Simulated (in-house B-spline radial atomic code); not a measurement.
## Binding energies in the francium ion Fr⁸⁺

NIST's tabulated ground configuration is [Xe] 4f14 5d10 6s1; each binding energy is the energy of the ion with one electron taken from that subshell, relaxed, less that of the parent. Level of theory: Dirac-Hartree-Fock, average of configuration, Fermi nucleus of rms radius 5.6951 fm; calculated with a radial B-spline atomic code at the basis-set limit. Energies include first-order Breit, QED and recoil terms.

```json
{"subshell": "2p3/2", "X-ray name": "L3", "binding energy (eV)": "15137.4", "-ε (eV)": "15241.7", "relaxation (eV)": "56.4"}
{"subshell": "3p3/2", "X-ray name": "M3", "binding energy (eV)": "3774.8", "-ε (eV)": "3812.5", "relaxation (eV)": "28.7"}
{"subshell": "3d3/2", "X-ray name": "M4", "binding energy (eV)": "3243.3", "-ε (eV)": "3281.7", "relaxation (eV)": "32.1"}
{"subshell": "3d5/2", "X-ray name": "M5", "binding energy (eV)": "3108.1", "-ε (eV)": "3143.5", "relaxation (eV)": "31.2"}
{"subshell": "4p1/2", "X-ray name": "N2", "binding energy (eV)": "1119.8", "-ε (eV)": "1135.0", "relaxation (eV)": "11.7"}
{"subshell": "4p3/2", "X-ray name": "N3", "binding energy (eV)": "951.7", "-ε (eV)": "963.6", "relaxation (eV)": "10.2"}
{"subshell": "4d3/2", "X-ray name": "N4", "binding energy (eV)": "713.9", "-ε (eV)": "725.0", "relaxation (eV)": "10.3"}
{"subshell": "4d5/2", "X-ray name": "N5", "binding energy (eV)": "682.6", "-ε (eV)": "692.8", "relaxation (eV)": "9.8"}
{"subshell": "4f5/2", "X-ray name": "N6", "binding energy (eV)": "369.1", "-ε (eV)": "379.2", "relaxation (eV)": "10.3"}
{"subshell": "4f7/2", "X-ray name": "N7", "binding energy (eV)": "361.8", "-ε (eV)": "371.4", "relaxation (eV)": "10.1"}
{"subshell": "5p1/2", "X-ray name": "O2", "binding energy (eV)": "288.7", "-ε (eV)": "291.7", "relaxation (eV)": "2.3"}
{"subshell": "5p3/2", "X-ray name": "O3", "binding energy (eV)": "252.6", "-ε (eV)": "254.7", "relaxation (eV)": "1.8"}
{"subshell": "5d3/2", "X-ray name": "O4", "binding energy (eV)": "167.5", "-ε (eV)": "168.9", "relaxation (eV)": "1.4"}
{"subshell": "5d5/2", "X-ray name": "O5", "binding energy (eV)": "162.3", "-ε (eV)": "163.6", "relaxation (eV)": "1.3"}
{"subshell": "6s", "X-ray name": "P1", "binding energy (eV)": "120.4", "-ε (eV)": "120.9", "relaxation (eV)": "0.2"}
```

Relaxation = -ε minus the binding energy without Breit, QED and recoil terms.

Emission lines follow as differences of binding energies, with λ = 12398.42 eV·Å / E:

```json
{"line": "L3-M5", "holes": "2p3/2 → 3d5/2", "energy (eV)": "12029.3", "wavelength (Å)": "1.0307"}
{"line": "M5-N7", "holes": "3d5/2 → 4f7/2", "energy (eV)": "2746.3", "wavelength (Å)": "4.5146"}
{"line": "M4-N6", "holes": "3d3/2 → 4f5/2", "energy (eV)": "2874.2", "wavelength (Å)": "4.3137"}
```

Task: What does it cost to remove both a 3p3/2 and a 4f7/2 electron?

Result: 4184.4 eV, which is 47.78 eV more than the two single binding energies together.

Task: What does it cost to remove both a 4d5/2 and a 5d3/2 electron?

Result: 875.39 eV, which is 25.32 eV more than the two single binding energies together.

Cost: 36 timed runs behind this took 1.2 to 2.5 s of wall time each (median 1.3 s), on one thread (processor not recorded).
